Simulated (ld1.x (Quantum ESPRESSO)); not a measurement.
**hafnium: excitation energies, all-electron against TM**

Hf, norm-conserving Troullier–Martins (Kleinman–Bylander form), made with ld1.x (Quantum ESPRESSO) 7.5 (PBEsol, scalar-relativistic). Core [Kr] 4d10 4f14 5s2, reference 5p6 5d2 6s2 6p0. Waves: 6s (bound): rc 3.05 bohr; 5p (bound): rc 2.30 bohr; 5d (bound): rc 2.35 bohr. Local part: all-electron potential smoothed inside 1.80 bohr (lloc = -2). Core correction: Bessel-smoothed model core inside 1.05 bohr.

Energies are relative to the spin-unpolarised reference configuration 5p6 5d2 6s2 6p0; without spin polarisation the order of configurations can differ from experiment.

| valence configuration | charge | ΔE all-electron (eV) | error AE − PS (meV) |
| --- | --- | --- | --- |
| 5p6 5d2 6s1 6p0 | +1 | 8.008 | -8.9 |
| 5p6 5d2 6s0 6p0 | +2 | 22.171 | -35 |
| 5p6 5d1 6s0 6p0 | +3 | 43.945 | -59 |
| 5p6 5d2 6s1.5 6p0 | +0.5 | 3.269 | -2.4 |
| 5p6 5d2 6s1 6p1 | 0 | 3.863 | +31 |
| 5p6 5d0 6s0 6p0 | +4 | 76.766 | -211 |
| 5p6 5d3 6s1 6p0 | 0 | 2.595 | -23 |

These tests converged, but a pseudo level misses the all-electron one widely, so the file describes the atom poorly there or has found another state: 5p6 5d1 6s0 6p0: empty 6s by 4.0 eV (a node warning on the way); 5p6 5d0 6s0 6p0: empty 6s by 8.6 eV.

Note: ghost state, extra bound levels that the all-electron valence spectrum of the same l lacks: s at -14.9 eV. A true bound ghost makes a file unfit for plane-wave use.

Cost: the calculation behind this took 2.4 s of wall time on one thread (processor not recorded).
